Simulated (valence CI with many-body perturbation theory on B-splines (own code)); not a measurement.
# Questions on Og LIII

Method: relativistic CI+MBPT: six valence electrons over a frozen Dirac-Fock core [Kr] 4d10 4f14, radial functions for each j: 9 s, 9 p, 8 d, 6 f, 3 g, 1 h, with the one-electron correlation potential Σ1, the two-electron term Σ2, the three-electron term Σ3, Breit, model QED; selected CI, second order for the rest, scaled by the run's own slope (own B-spline code, finite nucleus).

No measured spectrum was set against this ion. As an estimate, large intervals hold to a few tenths of a per cent, small ones and those within an open d or f shell to about a per cent. The list stops below the first excitations out of the core. The start configuration was taken from a lighter ion of the sequence.

Levels are named by their leading jj configuration (3d3/2^4 stands for four electrons in 3d with j = 3/2), which in mixed levels can hold well under half, so a name can repeat and another be missing.

Rates and lifetimes use the calculated energies. Strong lines usually hold to 10 to 20 %, long lifetimes can be off by a factor of two.

(1) What is the ground level?

(2) Where does the other parity begin?

(3) What are the static dipole polarisabilities of the lowest levels?

(4) What is the ionisation energy?

(5) Name the longest-lived excited levels whose lifetime is computed, and their main decay.

Results:

(1) (5s^2 5p1/2^2 5p3/2^2) J=2, composition 67 % 5s2 5p4 3P + 33 % 5s2 5p4 1D, g = 1.331.

(2) At (5s^2 5p1/2^2 5p3/2 5d3/2) J=2, 13.861 Ry.

(3) (5s^2 5p1/2^2 5p3/2^2) J=2 0.0314; (5s^2 5p1/2^2 5p3/2^2) J=0 0.0313 bohr³, of which the core gives 0.00579.

(4) 2376.2 eV.

(5) (5s^2 5p1/2^2 5p3/2 5d3/2) J=0 at 14.048 Ry lives 18.4 s, mostly by M2 to (5s^2 5p1/2^2 5p3/2^2) J=2; (5s^2 5p1/2^2 5p3/2^2) J=0 at 0.628 Ry lives 153 ms, mostly by E2 to (5s^2 5p1/2^2 5p3/2^2) J=2; (5s^2 5p1/2^2 5p3/2 5d5/2) J=4 at 18.364 Ry lives 865 ns, mostly by M1 to (5s^2 5p1/2^2 5p3/2 5d3/2) J=3.

Time and hardware: the run behind this took 8.7 min of wall time on one thread of Intel Xeon at 2.3 GHz. The host was shared with other jobs, which can slow a run.
